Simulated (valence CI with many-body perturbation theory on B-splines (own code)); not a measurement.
Valence orbitals of Np11+

Calculated by configuration interaction combined with many-body perturbation theory (CI+MBPT): four valence electrons over a frozen Dirac-Fock core [Xe] 4f14 5d10, radial functions for each j: 7 s, 7 p, 7 d, 7 f, 4 g, 2 h, with the one-electron correlation potential Σ1 (screened to all orders), the two-electron term Σ2, the three-electron term Σ3, Breit, model QED; selected single and double excitations, second order for the rest, scaled by the run's own slope (own B-spline code, finite nucleus).

No measured levels were compared; by estimate levels hold to about 250 cm⁻¹ or 0.2 % of their energy and the worst to 1 %, as in measured heavy ions of charge 2 to 7; those with d or f electrons hold less well. Among the levels kept, up to 430 cm⁻¹ of a level comes from second order outside the variational space, and about a tenth of that is noise between levels of different J, which matters for small intervals.

These are the spectroscopic orbitals of the CI (the correlating ones are not listed), shaped by the core and the other valence electrons. h is the expectation value of the core's Dirac-Fock operator, without the valence repulsion; Σ1 is computed up to l = 3 at one energy for each symmetry, that of its lowest orbital but kept below the first core excitation, so for empty shells it is not the orbital's own correlation shift; Breit and QED include the response of the core, and the two lowest orbitals of each symmetry also the frequency dependence of Breit exchange, which makes a step in that column.

```csv
Orbital,h (hartree),Σ1 (cm⁻¹),Breit (cm⁻¹),QED (cm⁻¹),⟨r⟩ (bohr)
6s1/2,-9.2445,-20836,1389,1467,1.314
7s1/2,-5.4426,-6051,609,614,2.250
8s1/2,-3.6043,-2617,297,301,3.464
6p1/2,-8.3454,-19557,2195,131,1.396
7p1/2,-5.0094,-5620,907,51.6,2.411
8p1/2,-3.3678,-2576,466,26.8,3.666
6p3/2,-7.7131,-16609,914,187,1.522
7p3/2,-4.7216,-5123,402,80.3,2.567
8p3/2,-3.2094,-2409,252,43.0,3.854
6d3/2,-6.3813,-10644,493,-67.4,1.749
7d3/2,-4.0538,-3901,236,-31.0,2.908
8d3/2,-2.8268,-2010,135,-17.6,4.295
6d5/2,-6.2742,-9918,238,-26.4,1.785
7d5/2,-4.0008,-3723,118,-12.0,2.950
8d5/2,-2.7962,-1936,71.4,-6.8,4.346
5f5/2,-8.0245,-18933,-328,-193,1.084
6f5/2,-4.7337,-5440,-44.9,-59.2,2.245
5f7/2,-7.9742,-18032,-650,-150,1.097
6f7/2,-4.7097,-5338,-153,-44.5,2.260
5g7/2,-4.6895,,-124,-11.2,1.916
5g9/2,-4.6929,,-140,-10.1,1.913
```

Among the shells of the start configuration 6s2 6p2, Σ1 is largest in size for 6s1/2, where it is 1.0 % of h.

Lowest root of each symmetry, sizes in configuration state functions:

| J | Parity | Roots | Reference | Variational | Second order | Change by selected CI (cm⁻¹) | Change by second order (cm⁻¹) |
| --- | --- | --- | --- | --- | --- | --- | --- |
| 0 | even | 5 | 59 | 13310 | 152338 | -5027 | -4 |
| 1 | even | 5 | 133 | 26708 | 384146 | -4567 | -10 |
| 2 | even | 10 | 198 | 31998 | 748237 | -4880 | -22 |
| 3 | even | 6 | 196 | 31985 | 683852 | -5918 | -23 |
| 4 | even | 7 | 183 | 31999 | 729769 | -6422 | -33 |
| 5 | even | 3 | 132 | 29646 | 459581 | -6012 | -18 |
| 6 | even | 3 | 90 | 24945 | 377044 | -7446 | -21 |
| 0 | odd | 13 | 22 | 22485 | 192667 | -7179 | -5 |
| 1 | odd | 33 | 62 | 31994 | 587376 | -9220 | -63 |
| 2 | odd | 40 | 81 | 31999 | 831249 | -5939 | -112 |
| 3 | odd | 40 | 77 | 31981 | 945903 | -6492 | -137 |
| 4 | odd | 40 | 63 | 31995 | 955646 | -6539 | -165 |
| 5 | odd | 32 | 45 | 32000 | 816273 | -4873 | -132 |
| 6 | odd | 20 | 26 | 32000 | 649338 | -6534 | -100 |
| 7 | odd | 8 | 13 | 32000 | 413010 | -7405 | -25 |
| 8 | odd | 4 | 6 | 22111 | 324646 | -4888 | -11 |
| 9 | odd | 1 | 1 | 9383 | 187692 | -8512 | -26 |

Run time: the run behind this needed 12 min on one thread of Intel Xeon at 2.3 GHz. The host was shared, so the time is rough.
